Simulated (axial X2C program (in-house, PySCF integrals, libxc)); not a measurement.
Results of a calculation; reference values are marked as such.
**OCmO²⁺: input and output of an open-shell CI run**

Program: an in-house all-electron X2C program for linear molecules (integrals from PySCF).

Input and command:
```json
{"zs": [8, 96, 8], "q": 2, "bas": ["dyall-v3z", "dyall-v3z", "dyall-v3z"], "r0": 1.72, "metal": 1, "shells": [[3, [2, 3], 4], [3, [1], 0]], "fix": 0, "emax": 3.5, "nroots": 6}
```
```bash
python soci.py task.json out
```

Keys: zs atomic numbers; q charge; bas basis sets; r0 starting distance in Å; metal index of the metal atom; shells open shells as [l, |m| values, electrons]; fix electron count of the first shell held; emax energy window in eV; nroots roots for each Ω.

Output at O–Cm–O held linear, both bonds 1.598 Å:

```
average of configuration f(δφ)4 f(π)0
basis functions 289  fitting functions 1421
iter      average energy  largest gradient
   1     -31406.235954427   1.03e+02
   2     -31407.833053687   1.01e+02
   3     -31409.607608793   9.78e+01
   4     -31412.101711688   9.26e+01
   5     -31413.003779696   9.15e+01
   6     -31413.831251604   9.01e+01
   7     -31415.065236757   8.65e+01
   8     -31416.129955635   8.21e+01
   9     -31416.981360530   7.74e+01
  10     -31417.898172110   7.17e+01
  11     -31419.560135522   6.04e+01
  12     -31421.490743491   4.52e+01
  13     -31423.000825880   2.62e+01
  14     -31423.643872320   1.73e+01
  15     -31424.054347825   5.80e+00
  16     -31424.065691150   6.38e+00
  17     -31424.134390736   8.06e-01
  18     -31424.136227516   1.09e+00
  19     -31424.141355017   2.25e+00
  20     -31424.143896421   1.47e+00
  21     -31424.146541068   8.84e-01
  22     -31424.148247734   8.89e-01
  23     -31424.149460604   9.07e-01
  24     -31424.150772255   7.35e-01
  25     -31424.153151254   9.28e-01
  26     -31424.159025088   1.30e+00
  27     -31424.179309161   2.40e+00
  28     -31424.205107960   3.74e+00
  29     -31424.233823571   4.82e+00
  30     -31424.295469778   5.62e+00
  31     -31424.407716291   5.89e+00
  32     -31424.588482722   5.44e+00
  33     -31424.800194610   3.44e+00
  34     -31424.917523705   6.84e-01
  35     -31424.939531391   1.67e+00
  36     -31424.984682168   1.03e+00
  37     -31424.990658252   3.18e-01
  38     -31425.000052386   1.23e-01
  39     -31425.001049604   1.43e-01
  40     -31425.001478063   9.21e-02
  41     -31425.001664947   5.82e-02
  42     -31425.001752572   9.68e-03
  43     -31425.001787711   1.43e-02
  44     -31425.001804192   2.59e-02
  45     -31425.001811734   1.98e-02
  46     -31425.001815870   9.13e-03
  47     -31425.001816972   2.85e-03
  48     -31425.001817410   2.99e-03
  49     -31425.001817629   8.81e-04
  50     -31425.001817699   9.91e-04
  51     -31425.001817725   1.08e-03
  52     -31425.001817732   6.99e-04
  53     -31425.001817738   2.01e-04
  54     -31425.001817739   1.16e-04
  55     -31425.001817739   4.91e-05
  56     -31425.001817739   6.34e-05
  57     -31425.001817739   1.65e-05
converged
CI levels
2*Omega        energy/Eh    cm-1   g(par)  dipole/D  leading shell counts
    0    -31425.15639470        0   0.000   15.351  {'4 0': 0.996}
    2    -31425.14177701     3208   3.879   15.351  {'4 0': 0.996}
    4    -31425.12876742     6063   7.842   15.351  {'4 0': 0.995}
    0    -31425.09634066    13180   0.000   15.351  {'4 0': 0.967}
   10    -31425.08852787    14895  10.009   15.351  {'4 0': 0.992}
    0    -31425.08734280    15155   0.000   15.351  {'4 0': 0.936, '3 1': 0.06}
    8    -31425.08253038    16211   6.978   15.351  {'4 0': 0.97}
   12    -31425.07608710    17625  13.311   15.351  {'4 0': 0.984}
    0    -31425.06410965    20254   0.000   15.351  {'4 0': 0.972}
   10    -31425.06297894    20502  10.449   15.351  {'4 0': 0.959, '3 1': 0.039}
    2    -31425.05546389    22152   2.658   15.351  {'4 0': 0.963, '3 1': 0.033}
    8    -31425.05486365    22283   7.231   15.351  {'4 0': 0.963, '3 1': 0.034}
   12    -31425.04964648    23429  12.737   15.351  {'4 0': 0.981}
   20    -31425.04714672    23977  20.094   15.351  {'4 0': 1.0}
   10    -31425.04331886    24817   9.910   15.351  {'4 0': 0.956, '3 1': 0.043}
    2    -31425.04180328    25150   3.582   15.351  {'4 0': 0.923, '3 1': 0.072}
    6    -31425.04179425    25152   4.088   15.351  {'4 0': 0.941, '3 1': 0.059}
   14    -31425.04030969    25478  15.935   15.351  {'4 0': 0.978}
    2    -31425.03061516    27605   3.372   15.351  {'4 0': 0.961, '3 1': 0.032}
```

Dipoles in the output refer to the first atom as origin, so for this ion they depend on that choice.

Dynamic correlation is missing, so gaps between terms are too wide and other configurations may lie lower; the lowest level listed is that of this model, not necessarily the ground state. At most 6 roots were kept for each Ω > 0 (twice that for Ω = 0) within 3.5 eV of the lowest, so higher up levels can be missing between those listed; levels with Ω > 0 are doubly degenerate and listed once, Ω = 0 levels singly. States that fill the shells left empty in the average are placed too high. Along the bond the averaged SCF switches between close solutions, so this one may not be the lowest. The molecule was held linear; bending was not examined.

Cost: the run behind this (3 atoms in its input) took 7.1 s of wall time on one thread of Arm Neoverse V2. The host was shared with other jobs.
